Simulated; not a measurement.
`CSC(=N)O` + `C[SiH2]O` → `CO[SiH2]C` + `N=C(O)S`  (substitution at a C–S bond)

Calculated with an electronic-structure code (gas phase, PBE0-D4/def2-TZVP geometries, no zero-point term in ΔE). CCSD(T)/CBS is the MP2 limit (def2-TZVPP, def2-QZVPP) plus CCSD(T) − MP2 in def2-TZVPP, frozen cores. This one scheme is used for every species. Functionals use def2-TZVPP. Each species was taken in one conformer, which may not be the lowest.

**Question.** Is it downhill or uphill in electronic energy at CCSD(T)/CBS, and by how much? (An estimate is asked.)

**Answer.** The calculation gave: Uphill: ΔE = +57.9 kJ/mol.

**Question.** What do these levels give: PBE-D4, r2SCAN-D4, r2SCAN0-D4, B2PLYP, RPA@PBE/def2-TZVPP, CCSD(T)/def2-SVP? (An estimate is asked.)

**Answer.** Computed: PBE-D4 56.2, r2SCAN-D4 57.0, r2SCAN0-D4 57.4, B2PLYP 53.5, RPA@PBE/def2-TZVPP 46.1, CCSD(T)/def2-SVP 36.1 kJ/mol.

Largest T1 diagnostic among the species: 0.014.

At CCSD(T), def2-SVP lies −21.8 kJ/mol from the extrapolated value and def2-TZVPP −4.9 kJ/mol. In def2-TZVPP, CCSD(T) changes the Hartree–Fock value by +9.4 kJ/mol (the triples alone add +1.8 kJ/mol) and MP2 changes it by +16.8 kJ/mol.

Wall times of runs on species here (7 to 12 atoms): PBE-D4/def2-TZVPP single point (4 runs), 1.9 to 4.2 s each; PBE0-D4/def2-TZVP vibrational analysis (4 runs), 88 s to 2.1 min each. They ran on 2 to 4 threads of AMD EPYC 7R43 or Arm Neoverse V2 (where recorded). Some hosts were shared, and the program was a development build.
